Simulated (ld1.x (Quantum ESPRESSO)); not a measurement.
Pseudopotential generation for phosphorus: RRKJ, PBE, scalar-relativistic.

* Element: phosphorus
* Generator: ld1.x (Quantum ESPRESSO) 7.5
* Type: norm-conserving RRKJ (Kleinman–Bylander form)
* Functional: PBE
* Relativity: scalar-relativistic
* Frozen core: [Ne]
* Valence charge: 5
* Reference configuration: 3s2 3p2 (charge +1)
* Partial waves: 3s (bound): rc 1.15 bohr; 3p (bound): rc 1.65 bohr
* Local potential: all-electron potential smoothed inside 0.90 bohr (lloc = -2)
* Core correction: a·sin(br)/r model core, default radius (core density twice the valence density)

All-electron outer shells of the reference configuration (PBE, scalar-relativistic, ld1.x):

```json
{"shell": "3s", "level (eV)": "-23.29", "outermost node (bohr)": "0.65", "outermost maximum (bohr)": "1.56"}
{"shell": "3p", "level (eV)": "-14.22", "outermost node (bohr)": "0.64", "outermost maximum (bohr)": "1.76"}
```

Question: Does this generation succeed?

Answer: No. ld1.x (Quantum ESPRESSO) 7.5 stopped with "compute_chi: n is too large": the Bessel-function wave could not be built (negative determinant in compute_phi), and the routine for χ then failed on it.

Cost: the calculation behind this lasted 0.06 s of wall time on one thread (processor not recorded).
